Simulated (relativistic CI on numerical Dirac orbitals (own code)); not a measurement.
Method of calculation: Dirac-Coulomb-Breit CI, separate exchange-only KLI orbitals for each configuration, model QED, unscaled Slater integrals (own radial code, finite nucleus).

The strongest absorption lines from the ground level of an ion, among the configurations computed and to levels below about 16200 eV (vacuum wavelength in Å, gf): 1.0232 (0.041), 1.0631 (0.072), 1.3601 (0.089), 1.4812 (9.1e-05), 1.5118 (0.27), 2.1176 (0.0001), 4.8462 (1.1), 43.799 (0.04).

(1) Which ion is it?
A. Sg XCVII
B. Cf LXXXVII
C. Th LXXIX
D. Sg XCV

## Answers

(1) D. Sg XCV has 12 electrons and the ground level 3s² ¹S0; the strongest line goes to 3s3p ¹P°1. The pattern of lines fixes the number of electrons, and along that sequence the line energies rise steadily with the charge (about as its square where n changes within one kind of shell, about linearly where n is kept but much faster in heavy ions where fine structure, which grows about as Z⁴, sets the gap, and irregularly where shells cross), which fixes Z. Configurations outside the model, such as inner-shell arrays, can give stronger lines. At this charge energies of transitions that change n are usually good to better than 1 %, and those within a shell (Δn = 0) to a few per cent.

LS names give the leading component of a level, which can be under half, so a name can repeat, a term be missing and a line seem to break the LS rules.

Cost: the calculation behind this took 0.76 s of wall time on one thread (processor not recorded).
